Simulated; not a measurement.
Kinetic energies: the exact non-interacting value of the Kohn-Sham orbitals and orbital-free approximations, as 100 (|E| - |E exact|)/|E exact|, negative where the magnitude is too small. Species: Rf3+ [Rn] 5f14 7s1; Kr3+ [Ar] 3d10 4s2 4p3. All-electron calculation, non-relativistic Kohn-Sham, PBE, spin-polarised, spherical densities, point nucleus. Program: a radial shooting solver on a logarithmic mesh with Libxc functionals. Every spin shell is full or empty, so the densities are truly spherical. Functionals are evaluated on that one density, not self-consistently.

| functional | Rf3+ | Kr3+ |
|---|---|---|
| exact (hartree) | 34334.0 | 2749.23 |
| Thomas-Fermi | -4.23 | -5.88 |
| von Weizsacker | -67.60 | -53.56 |
| TF + vW | +28.17 | +40.55 |
| TF + vW/9 | -0.63 | -0.72 |
| TF + vW/5 | +2.25 | +3.40 |
| LC94 | +0.04 | +0.03 |
| APBEK | +0.06 | +0.11 |
| revAPBEK | +0.18 | +0.33 |
| Perdew 92 | -0.62 | -0.71 |
| Thakkar | -0.84 | -0.48 |
| Pearson | -0.75 | -1.08 |
| LKT | +14.43 | +21.84 |
| PG1 | +11.22 | +17.26 |
| DePristo-Kress | -0.19 | -0.08 |
| Ernzerhof | -0.45 | -0.38 |

Of two timed runs behind this, the shorter needed 0.27 s of wall time and the longer 0.57 s, on one thread (processor not recorded).
